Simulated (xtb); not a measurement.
Input for xtb:
```
$ xtb mol.xyz --gfn 2 --chrg 0 --uhf 4 --json

# file mol.xyz
8

B     -0.91491923     0.11210003    -0.01661920
N      0.73087909    -0.08955061     0.01327617
H     -1.31399349    -0.64168266    -0.84737361
H     -1.09154966     1.25500958    -0.29974635
H     -1.29004994    -0.16052617     1.07999077
H      0.93390981    -1.05286399     0.25124010
H      1.12008257     0.53455889     0.70957279
H      1.10004319     0.13185843    -0.90352092
```

The molecule is ammonia borane, whose ground state is a closed-shell singlet. Here `--uhf 4` sets four unpaired electrons, an excited quintet, at a geometry not relaxed for that state.

**Question.** What does this run give for the total energy, partial charges in atom order?

**Answer.** 
total energy: -6.3053 Eh
partial charges in atom order: B1 0.00, N2 -0.40, H3 0.11, H4 0.11, H5 0.11, H6 0.02, H7 0.02, H8 0.02
